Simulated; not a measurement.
GeC₂Cl₂F₆⁺, that is Ge(CF3)2Cl2 with one electron fewer. The state is a doublet with charge 1. Geometry r2SCAN-D4/def2-SVP, that of the neutral singlet; atoms count from 1.

Cartesian coordinates in Å:
```
Ge 0.084 -0.241 -0.701
C -1.680 -0.053 0.219
F -2.692 -0.371 -0.594
F -1.850 1.212 0.632
F -1.731 -0.854 1.292
C 1.595 0.297 0.490
F 1.569 -0.426 1.620
F 1.487 1.592 0.821
F 2.778 0.110 -0.103
Cl 0.092 1.020 -2.424
Cl 0.348 -2.287 -1.252
```

Q: Estimate the Mulliken populations from the PBE0/def2-TZVP orbitals of the program.

A: 
| atom | charge (e) | spin (α − β) |
| --- | --- | --- |
| Ge1 | 0.54 | -0.03 |
| C2 | 0.41 | 0.16 |
| F3 | -0.06 | 0.05 |
| F4 | -0.07 | 0.05 |
| F5 | -0.06 | 0.05 |
| C6 | 0.41 | 0.16 |
| F7 | -0.07 | 0.05 |
| F8 | -0.06 | 0.05 |
| F9 | -0.06 | 0.05 |
| Cl10 | 0.01 | 0.21 |
| Cl11 | 0.01 | 0.21 |
Mulliken values depend strongly on the basis.

Q: Where does the spin sit?

A: Summed by element: Ge -0.03, C 0.31, F 0.29, Cl 0.43, of 1 unpaired in all. Largest on single atoms: Cl10 0.21, Cl11 0.21, C2 0.16.

Q: And the Mayer bond orders between heavy atoms (over 0.3)?

A: Ge1–C2 0.71 (2.00 Å); Ge1–C6 0.71 (2.00 Å); Ge1–Cl10 1.17 (2.14 Å); Ge1–Cl11 1.17 (2.14 Å); C2–F3 1.18 (1.34 Å); C2–F4 1.17 (1.34 Å); C2–F5 1.17 (1.34 Å); C6–F7 1.17 (1.34 Å); C6–F8 1.17 (1.34 Å); C6–F9 1.18 (1.34 Å).
